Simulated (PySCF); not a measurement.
Isomers of C6H8F3P, from PBE0-D3(BJ)/def2-SVP geometry optimisation, gas phase in PySCF 2.14.0. One conformer each, no zero-point energy, no frequencies.

Question: Which is lowest in electronic energy at this level?
A. `[CH3:1][CH:2]([CH3:3])[C:4]1=[CH:5][P:6]1[C:7]([F:8])([F:9])[F:10]` with C1–C2–C4–C5 0°: A = 2081, B = 651.7, C = 650.6 MHz, dipole 3.10 D
B. `[CH2:1]=[P@@:2]1([C:3]([F:4])=[C:5]([F:6])[F:7])[CH2:8][C@H:9]1[CH3:10]` with C1–P2–C3–F4 98°: A = 1756, B = 742.1, C = 680.5 MHz, dipole 2.19 D
C. `CC1=CCP(C(F)(F)F)C1`: A = 1979, B = 830.3, C = 772.1 MHz, dipole 2.62 D

Answer: C. That is `CC1=CCP(C(F)(F)F)C1`, 36.1 kcal/mol below the next.

```tsv
SMILES	mapped SMILES	E (Eh)	relative (kcal/mol)	relative (kJ/mol)	dipole (D)
CC1=CCP(C(F)(F)F)C1	[CH3:1][C:2]1=[CH:3][CH2:4][P:5]([C:6]([F:7])([F:8])[F:9])[CH2:10]1	-873.15834	0.0	0.0	2.62
CC(C)C1=CP1C(F)(F)F	[CH3:1][CH:2]([CH3:3])[C:4]1=[CH:5][P:6]1[C:7]([F:8])([F:9])[F:10]	-873.10088	36.1	150.8	3.10
C=[P@@]1(C(F)=C(F)F)C[C@H]1C	[CH2:1]=[P@@:2]1([C:3]([F:4])=[C:5]([F:6])[F:7])[CH2:8][C@H:9]1[CH3:10]	-873.01237	91.6	383.2	2.19
```

As drawn, the highest has a three-membered ring, which the lowest lacks.

Cost: 3 timed runs behind this (PBE0-D3(BJ)/def2-SVP geometry optimisation; inputs of 18 atoms) needed 2.8 to 8.5 min of wall time each, on one thread of various Arm Neoverse processors. The hosts were shared with other jobs.
